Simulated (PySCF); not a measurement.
**33S chemical shifts**

One computed conformer, non-relativistic, rapidly exchanging positions averaged, no solvent. PBE0/pcSseg-1 with gauge-including orbitals; GFN2-xTB structure; PySCF 2.14.

Shieldings were converted by a linear fit to measured shifts: 33S: δ = 158.28 − 0.937σ (rms 33.3 ppm, 20 shifts vs sulfate, solution or neat liquid). Occasional misses reach two or three times the rms, and more in compound classes unlike the fitted ones.

Problem. Give the 33S shifts of `CCCCCS`.

Solution. 
| compound | environment | δ (ppm) |
| --- | --- | --- |
| CCCCCS | thiol sulfur | -384 |

Problem. Match the shifts 56, 12, -153, -382 ppm to `N#C/C(Cl)=C/CCCS`, `C[C@H](Cl)Cc1cnsc1`, `C[C@@H]1[C@H](F)COS1(=O)=O`, `CN(C)c1cscc1Cl`.

Solution. 56: C[C@H](Cl)Cc1cnsc1 (aromatic ring sulfur); 12: C[C@@H]1[C@H](F)COS1(=O)=O (sulfonyl sulfur); -153: CN(C)c1cscc1Cl (aromatic ring sulfur); -382: N#C/C(Cl)=C/CCCS (thiol sulfur).

Time and hardware: 5 timed runs behind this (PBE0/pcSseg-1 NMR shielding; inputs of 16 to 18 atoms) needed 20 to 73 s of wall time each (median 64 s), on one thread of various Arm Neoverse and Intel Xeon processors. The hosts were shared with other jobs.
